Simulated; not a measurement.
Correlation energies from several functionals, in hartree. Species: Am2+ [Rn] 5f7; N [He] 2s2 2p3; Fe3+ [Ar] 3d5. Calculated with a radial shooting solver on a logarithmic mesh with Libxc functionals: non-relativistic Kohn-Sham, exchange-only LDA, spin-polarised, spherical densities, point nucleus. Every spin shell is full or empty, so the densities are truly spherical. Functionals are evaluated on that one density, not self-consistently.

| functional | Am2+ | N | Fe3+ |
|---|---|---|---|
| PW92 | -9.9545 | -0.42459 | -2.0214 |
| VWN5 | -9.9940 | -0.42699 | -2.0316 |
| PZ | -9.9583 | -0.41906 | -2.0094 |
| Wigner | -4.9727 | -0.26674 | -1.1356 |
| Chachiyo | -9.8444 | -0.41099 | -1.9825 |
| PBEsol | -6.6230 | -0.21330 | -1.1794 |
| LYP | -5.1160 | -0.19167 | -1.0522 |
| P86 | -6.6527 | -0.19449 | -1.1597 |
| PW91 | -6.3597 | -0.19536 | -1.1209 |
| AM05 | -9.4166 | -0.37827 | -1.8564 |
| OP (B88) | -5.0364 | -0.19229 | -1.0186 |
| TPSS | -5.9340 | -0.18204 | -1.0283 |
| revTPSS | -5.9779 | -0.19039 | -1.0451 |
| SCAN | -5.9931 | -0.17981 | -1.0183 |
| r2SCAN | -6.0041 | -0.18084 | -1.0257 |

Run times: 3 timed runs behind this took 0.14 to 0.46 s of wall time each, on one thread (processor not recorded).
